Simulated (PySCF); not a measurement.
Field gradients from PBE0/pcSseg-1 densities (PySCF, non-relativistic) at GFN2-xTB geometries, isolated species, one conformer each; χzz is the principal value of largest magnitude, with Q(14N) = 0.02044 b, Q(17O) = −0.0256 b. Where η is near 1, a small change in the tensor can flip the sign of χzz. GFN2-xTB bond lengths can be off by several hundredths of an ångström, more for odd bonds, and the gradients follow them. The basis is small and wasn't made for field gradients, so the couplings can be 20 % off.

(1) Rank these 14N sites by the size of the quadrupole coupling, smallest first.
A. The amide nitrogen of `C#C/C=C\NC=O`
B. The nitrile nitrogen of `CC(=O)/C=C/C#N`
C. The silicon-bound nitrogen of `N[Si](F)([SiH3])[SiH3]`
D. N9 (pyridine-type nitrogen) in `[CH3:1][S:2][c:3]1[cH:4][c:5]([CH:6]2[CH2:7][CH2:8]2)[n:9][n:10][n:11]1`
E. The pyridinium-type nitrogen of `Clc1cc[nH+]cc1`
F. N6 (pyrrole-type nitrogen) in `[O:1]=[CH:2][c:3]1[cH:4][cH:5][nH:6][n:7]1`

(2) Rank these 17O sites by the size of the quadrupole coupling, smallest first.
A. The amide oxygen of `C#C/C=C\NC=O`
B. The ether oxygen of `C=CO/C=C\C#N`
C. The amide oxygen of `C#CC(=C)C(N)=O`
D. The alcohol oxygen of `N#CC[C@H](O)C(F)(F)F`
E. The cyclic ether oxygen of `N#C[C@@H]1C=COC1`

## Answers

(1) E (1.428 MHz), F (3.092 MHz), A (3.701 MHz), C (4.476 MHz), B (4.791 MHz), D (5.486 MHz).

(2) C (9.308 MHz), A (9.961 MHz), B (10.58 MHz), E (11.31 MHz), D (11.82 MHz).

All sites together:

```tsv
nucleus	site	Vzz (au)	η	χzz (MHz)
14N	N9 (pyridine-type nitrogen) in [CH3:1][S:2][c:3]1[cH:4][c:5]([CH:6]2[CH2:7][CH2:8]2)[n:9][n:10][n:11]1	-1.142	0.01	-5.486
14N	the silicon-bound nitrogen of N[Si](F)([SiH3])[SiH3]	-0.932	0.31	-4.476
14N	N6 (pyrrole-type nitrogen) in [O:1]=[CH:2][c:3]1[cH:4][cH:5][nH:6][n:7]1	-0.644	0.49	-3.092
14N	the pyridinium-type nitrogen of Clc1cc[nH+]cc1	-0.297	0.23	-1.428
14N	the nitrile nitrogen of CC(=O)/C=C/C#N	-0.998	0.10	-4.791
14N	the amide nitrogen of C#C/C=C\NC=O	-0.771	0.10	-3.701
17O	the alcohol oxygen of N#CC[C@H](O)C(F)(F)F	-1.965	0.97	11.82
17O	the amide oxygen of C#CC(=C)C(N)=O	-1.547	0.09	9.308
17O	the ether oxygen of C=CO/C=C\C#N	1.758	0.22	-10.58
17O	the amide oxygen of C#C/C=C\NC=O	-1.656	0.16	9.961
17O	the cyclic ether oxygen of N#C[C@@H]1C=COC1	1.880	0.81	-11.31
```

Timing: 10 timed runs behind this (PBE0/pcSseg-1 NMR shielding; inputs of 11 to 20 atoms) took 9.4 to 50 s of wall time each (median 14 s), on one thread of various AMD EPYC and Arm Neoverse processors (where recorded). Some hosts were shared with other jobs.
